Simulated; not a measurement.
Consider the redistribution: `[F][Ge][Cl]` + `C[CH2][GeH2][Cl]` → `C[CH2][Ge][F]` + `[Cl][GeH2][Cl]`.

Computed with an electronic-structure code on PBE0-D4/def2-TZVP structures; ΔE is electronic, products minus reactants. CCSD(T)/CBS is the MP2 limit (def2-TZVPP, def2-QZVPP) plus CCSD(T) − MP2 in def2-TZVPP, frozen cores. Functionals use def2-TZVPP. HSE06 is defined as in plane-wave codes. For Ge outer-core shells are correlated without core-valence functions, which leaves a few kJ/mol of doubt a bond. Scalar relativity is left out up to krypton. One conformer a species, not always the lowest.

```json
{"level": "PBE-D4", "ΔE (kcal/mol)": "18.9", "difference from CCSD(T)/CBS": "0.9"}
{"level": "BLYP-D4", "ΔE (kcal/mol)": "19.3", "difference from CCSD(T)/CBS": "1.3"}
{"level": "PBE0-D4", "ΔE (kcal/mol)": "18.1", "difference from CCSD(T)/CBS": "0.1"}
{"level": "r2SCANh-D4", "ΔE (kcal/mol)": "18.4", "difference from CCSD(T)/CBS": "0.4"}
{"level": "r2SCAN0-D4", "ΔE (kcal/mol)": "18.1", "difference from CCSD(T)/CBS": "0.1"}
{"level": "HSE06-D4", "ΔE (kcal/mol)": "18.1", "difference from CCSD(T)/CBS": "0.1"}
{"level": "ωB97X-V", "ΔE (kcal/mol)": "17.6", "difference from CCSD(T)/CBS": "-0.4"}
{"level": "ωB97M-V", "ΔE (kcal/mol)": "18.1", "difference from CCSD(T)/CBS": "0.1"}
{"level": "PBE-QIDH", "ΔE (kcal/mol)": "17.5", "difference from CCSD(T)/CBS": "-0.5"}
{"level": "r2SCANh", "ΔE (kcal/mol)": "18.3", "difference from CCSD(T)/CBS": "0.3"}
{"level": "RPA@PBE/def2-TZVPP", "ΔE (kcal/mol)": "17.2", "difference from CCSD(T)/CBS": "-0.8"}
{"level": "CCSD(T)/def2-TZVPP", "ΔE (kcal/mol)": "17.3", "difference from CCSD(T)/CBS": "-0.7"}
{"level": "HF/def2-QZVPP", "ΔE (kcal/mol)": "16.2", "difference from CCSD(T)/CBS": "-1.8"}
{"level": "HF/CBS(def2)", "ΔE (kcal/mol)": "16.2", "difference from CCSD(T)/CBS": "-1.8"}
{"level": "MP2/CBS(def2)", "ΔE (kcal/mol)": "18.6", "difference from CCSD(T)/CBS": "0.6"}
{"level": "CCSD/CBS(def2)", "ΔE (kcal/mol)": "17.6", "difference from CCSD(T)/CBS": "-0.4"}
{"level": "CCSD(T)/CBS", "ΔE (kcal/mol)": "18.0", "difference from CCSD(T)/CBS": "0"}
```

Largest T1 diagnostic among the species: 0.014.

Leaving LDA and LC-ωPBE aside and taking each functional with its dispersion term where it has one, the values spread over 1.8 kcal/mol, from PBE-QIDH to BLYP-D4. From BLYP to BHLYP (50 % exact exchange), in def2-TZVPP and without D4, ΔE moves by −1.5 kcal/mol. At CCSD(T), def2-SVP lies −1.5 kcal/mol from the extrapolated value and def2-TZVPP −0.7 kcal/mol.

CCSD(T)/CBS has its own doubt, a few kJ/mol and more with outer-core shells, so smaller differences from it don't rank the levels.

Wall-clock times of runs on species here (3 to 11 atoms): BLYP-D4/def2-TZVPP single point (4 runs), 1 to 1.9 s each; PBE0-D4/def2-TZVPP single point (4 runs), 1.8 to 2.9 s each; r2SCAN0-D4/def2-TZVPP single point (4 runs), 3 to 4.7 s each; wB97X-V/def2-TZVPP single point (4 runs), 4.2 to 7.5 s each; MP2/def2-QZVPP single point (4 runs), 8.5 to 21 s each; PBE0-D4/def2-TZVP vibrational analysis (4 runs), 29 s to 2.3 min each. They ran on 2 to 4 threads of Arm Neoverse V1 (where recorded). Some hosts were shared, and the program was a development build.
